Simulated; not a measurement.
Reactions of C2H8BGeN, SMILES `B[N]([GeH3])C=C`.

Isolated molecules relaxed with PBE0-D4/def2-TZVP; ΔE leaves out vibrations. CCSD(T)/CBS adds triple-zeta CCSD(T) − MP2 to the extrapolated MP2 energy (def2 sets, frozen cores). This one scheme is used for every species. DFT in def2-TZVPP. For Ge outer-core shells are correlated without core-valence functions, which leaves a few kJ/mol of doubt a bond. Scalar relativity is left out up to krypton. Each species was taken in one conformer, which may not be the lowest.

```
                                                                                  reaction  B2PLYP (kcal/mol)  HF/CBS(def2) (kcal/mol)  PBE-D4 (kcal/mol)
                                `B[N]([GeH3])C=C` + `N=CCl` → `B/N=C\Cl` + `C=C[NH][GeH3]`                4.3                      5.4                2.1
                        `B[N]([GeH3])C=C` + `CN[SiH2]F` → `BN(C)[SiH2]F` + `C=C[NH][GeH3]`                2.0                      0.9                2.0
                              `B[N]([GeH3])C=C` + `O[SiH3]` → `BO[SiH3]` + `C=C[NH][GeH3]`                0.4                     -4.2                2.2
`B[N]([GeH3])C=C` + `[SiH3][SiH2]N[SiH2]Cl` → `BN([SiH2][SiH3])[SiH2]Cl` + `C=C[NH][GeH3]`                5.4                      3.7                5.4
                 `B[N]([GeH3])C=C` + `[SiH3]N[SiH3]` → `[SiH3][N]([SiH3])[GeH3]` + `BNC=C`               -3.7                     -4.8               -4.2
                                          `B[N]([GeH3])C=C` + H₂S → `[SH][GeH3]` + `BNC=C`              -12.0                    -14.0              -13.0
                                    `B[N]([GeH3])C=C` + `C#CO` → `C#COC=C` + `B[NH][GeH3]`                3.6                      1.9                4.8
                                 `B[N]([GeH3])C=C` + `C1=CN1` → `[GeH3][N]1C=C1` + `BNC=C`                1.7                      1.9                1.2
                                                    `B[N]([GeH3])C=C` → `BNC=C` + `[GeH2]`               36.9                     31.4               37.5
```

(1) Give the CCSD(T)/CBS values in the same order. (Best estimate.)

Largest T1 diagnostic: 0.014, for `B/N=C\Cl`.

## Answers

(1) The program gave: 8.0, 3.1, 2.8, 6.5, -3.4, -9.7, 5.4, 3.7, 40.8 kcal/mol.

Wall-clock times of runs on species here (3 to 15 atoms): PBE-D4/def2-TZVPP single point (21 runs), 0.2 to 9.5 s each on 2 to 4 threads, plus one NVIDIA H100 GPU for 2 of the runs; PBE0-D4/def2-TZVPP single point (21 runs), 0.25 to 9 s each on 2 to 4 threads, plus one NVIDIA H100 GPU for 2 of the runs; PBE0-D4/def2-TZVP relaxation (21 runs), 0.6 s to 2.6 min each on 2 to 4 threads, plus one NVIDIA H100 GPU for 2 of the runs; PBE0-D4/def2-TZVP vibrational analysis (17 runs), 2.9 s to 6.3 min each on 2 to 4 threads. They ran on various AMD EPYC, Arm Neoverse and Intel Xeon processors (where recorded). Some hosts and some GPUs were shared, so the times are rough. The program was a development build.
